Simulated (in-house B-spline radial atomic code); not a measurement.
Successive ionisation energies of uranium; each step leads to the configuration of the next row (after the last: [Ar] 3d10 4s2 4p1/2(2) 4p3/2(3)). Dirac energy differences include first-order Breit, QED and recoil terms. NIST's values go from ground level to ground level; the uncertainty of those that are theory runs from under 0.1 % in few-electron ions to several per cent in heavy many-electron ones. Computed with a radial B-spline atomic code at the basis-set limit: Dirac-Hartree-Fock, jj configuration that fills j = l - 1/2 first, finite nuclei.

A number in brackets counts the electrons of a j subshell.

```json
{"ion": "U41+", "configuration": "[Kr] 4d10 4f5/2(5)", "ionisation energy (eV)": "1917.1", "tabulated value (eV)": "1910", "computed minus tabulated (eV)": "7", "highest orbital": "4f5/2", "largest mean radius (bohr)": "0.33348"}
{"ion": "U42+", "configuration": "[Kr] 4d10 4f5/2(4)", "ionisation energy (eV)": "1989.9", "tabulated value (eV)": "1990", "computed minus tabulated (eV)": "0", "highest orbital": "4f5/2", "largest mean radius (bohr)": "0.33178"}
{"ion": "U43+", "configuration": "[Kr] 4d10 4f5/2(3)", "ionisation energy (eV)": "2063.7", "tabulated value (eV)": "2070", "computed minus tabulated (eV)": "-6", "highest orbital": "4f5/2", "largest mean radius (bohr)": "0.33007"}
{"ion": "U44+", "configuration": "[Kr] 4d10 4f5/2(2)", "ionisation energy (eV)": "2138.6", "tabulated value (eV)": "2140", "computed minus tabulated (eV)": "-1", "highest orbital": "4f5/2", "largest mean radius (bohr)": "0.32837"}
{"ion": "U45+", "configuration": "[Kr] 4d10 4f5/2(1)", "ionisation energy (eV)": "2214.4", "tabulated value (eV)": "2220", "computed minus tabulated (eV)": "-6", "highest orbital": "4f5/2", "largest mean radius (bohr)": "0.32667"}
{"ion": "U46+", "configuration": "[Kr] 4d10", "ionisation energy (eV)": "2578.3", "tabulated value (eV)": "2578", "computed minus tabulated (eV)": "0", "highest orbital": "4d5/2", "largest mean radius (bohr)": "0.32498"}
{"ion": "U47+", "configuration": "[Kr] 4d3/2(4) 4d5/2(5)", "ionisation energy (eV)": "2649.0", "tabulated value (eV)": "2646", "computed minus tabulated (eV)": "3", "highest orbital": "4d5/2", "largest mean radius (bohr)": "0.32362"}
{"ion": "U48+", "configuration": "[Kr] 4d3/2(4) 4d5/2(4)", "ionisation energy (eV)": "?", "tabulated value (eV)": "?", "computed minus tabulated (eV)": "?", "highest orbital": "?", "largest mean radius (bohr)": "?"}
{"ion": "U49+", "configuration": "[Kr] 4d3/2(4) 4d5/2(3)", "ionisation energy (eV)": "2792.0", "tabulated value (eV)": "2794", "computed minus tabulated (eV)": "-2", "highest orbital": "4d5/2", "largest mean radius (bohr)": "0.32092"}
{"ion": "U50+", "configuration": "[Kr] 4d3/2(4) 4d5/2(2)", "ionisation energy (eV)": "2864.5", "tabulated value (eV)": "2867", "computed minus tabulated (eV)": "-2", "highest orbital": "4d5/2", "largest mean radius (bohr)": "0.31959"}
{"ion": "U51+", "configuration": "[Kr] 4d3/2(4) 4d5/2(1)", "ionisation energy (eV)": "?", "tabulated value (eV)": "?", "computed minus tabulated (eV)": "?", "highest orbital": "?", "largest mean radius (bohr)": "?"}
{"ion": "U52+", "configuration": "[Kr] 4d3/2(4)", "ionisation energy (eV)": "3073.2", "tabulated value (eV)": "3073", "computed minus tabulated (eV)": "0", "highest orbital": "4d3/2", "largest mean radius (bohr)": "0.31695"}
{"ion": "U53+", "configuration": "[Kr] 4d3/2(3)", "ionisation energy (eV)": "3148.8", "tabulated value (eV)": "3147", "computed minus tabulated (eV)": "2", "highest orbital": "4d3/2", "largest mean radius (bohr)": "0.31552"}
{"ion": "U54+", "configuration": "[Kr] 4d3/2(2)", "ionisation energy (eV)": "?", "tabulated value (eV)": "?", "computed minus tabulated (eV)": "?", "highest orbital": "?", "largest mean radius (bohr)": "?"}
{"ion": "U55+", "configuration": "[Kr] 4d3/2(1)", "ionisation energy (eV)": "3301.9", "tabulated value (eV)": "3301", "computed minus tabulated (eV)": "1", "highest orbital": "4d3/2", "largest mean radius (bohr)": "0.31271"}
{"ion": "U56+", "configuration": "[Ar] 3d10 4s2 4p6", "ionisation energy (eV)": "3601.9", "tabulated value (eV)": "3602", "computed minus tabulated (eV)": "0", "highest orbital": "4p3/2", "largest mean radius (bohr)": "0.31132"}
```

Problem. Fill in the row of U48+.

Solution. ionisation energy (eV): 2720.2; tabulated value (eV): 2718; computed minus tabulated (eV): 2; highest orbital: 4d5/2; largest mean radius (bohr): 0.32227.

Problem. Fill in the row of U51+.

Solution. ionisation energy (eV): 2937.6; tabulated value (eV): 2938; computed minus tabulated (eV): 0; highest orbital: 4d5/2; largest mean radius (bohr): 0.31826.

Problem. Fill in the row of U54+.

Solution. ionisation energy (eV): 3225.0; tabulated value (eV): 3228; computed minus tabulated (eV): -3; highest orbital: 4d3/2; largest mean radius (bohr): 0.31411.

Time and hardware: 17 timed runs behind this took 0.37 to 0.71 s of wall time each (median 0.52 s), on one thread (processor not recorded).
